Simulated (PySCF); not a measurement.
## One molecule, a ladder of functionals, a line

Molecule: SMILES C=N[SiH2]O, CH₅NOSi.

Atoms are numbered as in `[CH2:1]=[N:2][SiH2:3][OH:4]`. Each H is labelled by its parent atom. Ha(C1) is cis to Si3; Hb(C1) is trans to Si3.

GIAO shieldings (ppm, equivalent atoms averaged) in PySCF 2.14.0 with density-fitted response routines on the PBE0-D3(BJ)/def2-SVP geometry, basis pcSseg-2, gas phase, non-relativistic:

```csv
functional,exact exchange (%),σ(C1),σ(Si3),σ(O4)
BLYP,0,0.6,337.3,280.0
BP86,0,2.8,343.4,283.3
PBE,0,2.3,343.2,283.1
B3LYP,20,2.8,351.3,285.9
PBE0,25,5.5,361.2,290.2
BHandHLYP,50,7.5,372.7,292.6
HF,100,18.6,412.6,301.5
```

Q: Fit each shielding as a line in the percentage of exact exchange.

A: σ(C1) = 1.2 + 0.16 x (rms 1.3 ppm); σ(Si3) = 340.6 + 0.70 x (rms 2.9 ppm); σ(O4) = 282.7 + 0.19 x (rms 1.5 ppm). The functionals also differ in their semilocal parts, which the line can't hold; Hartree–Fock has no correlation at all.

Q: What does the line predict for mPW1PW91 (25 %), and what does the run give?

A: σ(C1): 5.2 predicted, 5.1 computed; σ(Si3): 358.1 predicted, 361.1 computed; σ(O4): 287.4 predicted, 290.0 computed ppm.

Cost: 8 timed runs behind this (inputs of 9 atoms) needed 8 to 21 s of wall time each (median 15 s), on one thread of Arm Neoverse V2. For example: HF/pcSseg-2 NMR shielding, 8 s; B3LYP/pcSseg-2 NMR shielding, 15 s; BLYP/pcSseg-2 NMR shielding, 19 s; PBE/pcSseg-2 NMR shielding, 21 s. Each time covers all that its run computed. The hosts were shared, so the times are rough.
